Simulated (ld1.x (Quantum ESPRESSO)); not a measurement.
**Plane-wave convergence, PAW potential for Cu (Z = 29)**

```
Element                 : Cu
Generator               : ld1.x (Quantum ESPRESSO) 7.5
Type                    : PAW
Functional              : PBE
Relativity              : scalar-relativistic
Frozen core             : [Ar]
Valence charge          : 11
Reference configuration : 3d10 4s1 4p0
Partial waves           : 4s (bound): rcut 2.10, rcutus 2.30 bohr; 4s channel at 0.85 Ry: rcut 2.10, rcutus 2.30 bohr; 4p (bound, empty): rcut 2.20, rcutus 2.55 bohr; 4p channel at 3.15 Ry: rcut 2.20, rcutus 2.55 bohr; 3d (bound): rcut 1.25, rcutus 1.45 bohr; 3d channel at 4.2 Ry: rcut 1.25, rcutus 1.45 bohr
Local potential         : all-electron potential smoothed inside 1.90 bohr (lloc = -1)
Core correction         : Bessel-smoothed model core inside 1.00 bohr
Augmentation charge     : BESSEL, radius 1.05 bohr
```

The pseudo-atom Hamiltonian at the reference potential is diagonalised in spherical Bessel functions j_l(qr) that vanish at 20 bohr, with q² up to the cutoff. All-electron valence levels (Ry): 4s -0.3388, 4p -0.0512, 3d -0.3703.

**Question.** How do the lowest levels (Ry) of each channel move with the cutoff, and are there ghosts?

**Answer.**

```json
{"cutoff (Ry)": "8", "s #1": "-0.3387", "p #1": "-0.0511", "d #1": "0.0630", "d #2": "0.1529", "f #1": "0.1121", "Σ f·Δε (mRy)": "4333.4"}
{"cutoff (Ry)": "18", "s #1": "-0.3388", "p #1": "-0.0512", "d #1": "0.0628", "d #2": "0.1515", "f #1": "0.1121", "Σ f·Δε (mRy)": "4331.3"}
{"cutoff (Ry)": "30", "s #1": "-0.3388", "p #1": "-0.0512", "d #1": "-0.2067", "d #2": "0.0644", "f #1": "0.1121", "Σ f·Δε (mRy)": "1636.0"}
{"cutoff (Ry)": "50", "s #1": "-0.3388", "p #1": "-0.0512", "d #1": "-0.3695", "d #2": "0.0640", "f #1": "0.1121", "Σ f·Δε (mRy)": "8.3"}
{"cutoff (Ry)": "70", "s #1": "-0.3388", "p #1": "-0.0512", "d #1": "-0.3699", "d #2": "0.0640", "f #1": "0.1121", "Σ f·Δε (mRy)": "3.7"}
{"cutoff (Ry)": "110", "s #1": "-0.3388", "p #1": "-0.0512", "d #1": "-0.3702", "d #2": "0.0640", "f #1": "0.1121", "Σ f·Δε (mRy)": "0.6"}
{"cutoff (Ry)": "400", "s #1": "-0.3388", "p #1": "-0.0512", "d #1": "-0.3703", "d #2": "0.0640", "f #1": "0.1121", "Σ f·Δε (mRy)": "0.0"}
```

Result: no extra level below or beside the all-electron valence levels (s, p, d, f tested); 10 mRy is reached at 50 Ry and 1 mRy at 90 Ry.

Its largest configuration-test error is -466 meV.

The calculation behind this took 3.1 s on one thread (processor not recorded).
